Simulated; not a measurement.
Reactions of `NBPS`.

Calculated with an electronic-structure code (gas phase, PBE0-D4/def2-TZVP geometries, no zero-point term in ΔE). CBS: MP2 limit from def2 TZ/QZ plus the TZ coupled-cluster correction, frozen cores. This one scheme is used for every species. Functionals use def2-TZVPP. B3LYP here is the variant with VWN-RPA as its local correlation; programs differ in this. For Br outer-core shells are correlated without core-valence functions, which leaves a few kJ/mol of doubt a bond. Scalar relativity is left out up to krypton. One conformer a species, not always the lowest.

```json
{"reaction": "`NBPS` + `CCC` → `CCCBN` + `PS`", "B3LYP-D4 (eV)": "0.16", "PBE-D4 (eV)": "0.20", "CCSD/CBS(def2) (eV)": "0.13"}
{"reaction": "`NBPS` + `CBN` → `CBNBN` + `PS`", "B3LYP-D4 (eV)": "-0.74", "PBE-D4 (eV)": "-0.63", "CCSD/CBS(def2) (eV)": "-0.76"}
{"reaction": "`NBPS` + H₂S → `NBS` + `PS`", "B3LYP-D4 (eV)": "-0.64", "PBE-D4 (eV)": "-0.61", "CCSD/CBS(def2) (eV)": "-0.63"}
{"reaction": "`NBPS` + HBr → `NBBr` + `PS`", "B3LYP-D4 (eV)": "-0.80", "PBE-D4 (eV)": "-0.74", "CCSD/CBS(def2) (eV)": "-0.84"}
{"reaction": "`NBPS` + `O[SiH2]F` → `NBO[SiH2]F` + `PS`", "B3LYP-D4 (eV)": "-1.22", "PBE-D4 (eV)": "-1.05", "CCSD/CBS(def2) (eV)": "-1.21"}
```

Question: Give the CCSD(T)/CBS values in the same order. (Estimate.)

Answer: The calculation gave: 0.15, -0.73, -0.62, -0.81, -1.16 eV.

Largest T1 diagnostic: 0.014, for `NBPS`.

Wall times of runs on species here (2 to 15 atoms): PBE0-D4/def2-TZVPP single point (12 runs), 0.25 to 3.9 s each; B3LYP-D4/def2-TZVPP single point (12 runs), 0.25 to 6 s each; PBE0-D4/def2-TZVP relaxation (12 runs), 0.6 to 37 s each; PBE0-D4/def2-TZVP vibrational analysis (10 runs), 2.9 s to 2.4 min each. They ran on 2 to 4 threads of various AMD EPYC and Arm Neoverse processors (where recorded). Some hosts were shared, and the program was a development build.
